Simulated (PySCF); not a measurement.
Computed with PBE-D3(BJ)/def2-TZVP // BP86-D3(BJ)/def2-SVP run with PySCF 2.14.0. Isolated molecules, 0 K electronic values unless said otherwise. One relaxed conformer stands for a flexible species; it need not be the lowest. 

Reference species: [Zr(OCH3)4] (neutral, multiplicity 1).

The coordination number comes out as 4 and the mean distance from the central atom to its bonded neighbours comes out as 1.945 Å.

Changed species: [Ti(OCH3)4] (M = Ti; the reference has M = Zr).

Q: What does the change do to the coordination number and mean distance from the central atom to its bonded neighbours?

A: the coordination number hardly moves; the mean distance from the central atom to its bonded neighbours falls by 0.142 Å, to 1.803 Å.
